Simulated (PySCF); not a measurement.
## ³¹P chemical shifts

PySCF calculation with shielding tensors at PBE0/pcSseg-1 (GIAO) and GFN2-xTB structure; one conformer, isolated molecule, non-relativistic, rapidly exchanging positions averaged.

Shieldings were converted by a linear fit to measured shifts: ³¹P: δ = 270.09 − 0.828σ (rms 18.1 ppm, 64 shifts vs H3PO4, solution or neat liquid). Occasional misses reach two or three times the rms, and more in compound classes unlike the fitted ones.

Task: Give the ³¹P shifts of `C=C[SiH2][Si@@](C)(P)CF`, `C[SiH2]/C=C(\CF)[SiH2]P`, `C=CC[Si@@H](P)C[SiH2]F`, `C#Cc1ccpc(Cl)p1`.

Result: 
```tsv
compound	environment	δ (ppm)
C=C[SiH2][Si@@](C)(P)CF	phosphorus bonded to Si, 2 H	-248.4
C[SiH2]/C=C(\CF)[SiH2]P	phosphorus bonded to Si, 2 H	-244.5
C=CC[Si@@H](P)C[SiH2]F	phosphorus bonded to Si, 2 H	-242.9
[CH:1]#[C:2][c:3]1[cH:4][cH:5][p:6][c:7]([Cl:8])[p:9]1	P9: phosphorus bonded to 2 C, in a 6-membered ring	237.4
[CH:1]#[C:2][c:3]1[cH:4][cH:5][p:6][c:7]([Cl:8])[p:9]1	P6: phosphorus bonded to 2 C, in a 6-membered ring	219.1
```

Task: Order these by ³¹P shift, lowest first.
A. C[Si](C)(C)c1pc(F)cs1
B. CS[SiH](P)P
C. C[SiH2]/C=C(/CF)[SiH2]P

Result: C (-248.9 ppm, phosphorus bonded to Si, 2 H), B (-227.7 ppm, phosphorus bonded to Si, 2 H), A (177.2 ppm, phosphorus bonded to 2 C, in a 5-membered ring).

Cost: 7 timed runs behind this (PBE0/pcSseg-1 NMR shielding; inputs of 12 to 20 atoms) took 17 s to 2.7 min of wall time each (median 91 s), on one thread of various Arm Neoverse and Intel Xeon processors (where recorded). Some hosts were shared, so the times are rough.
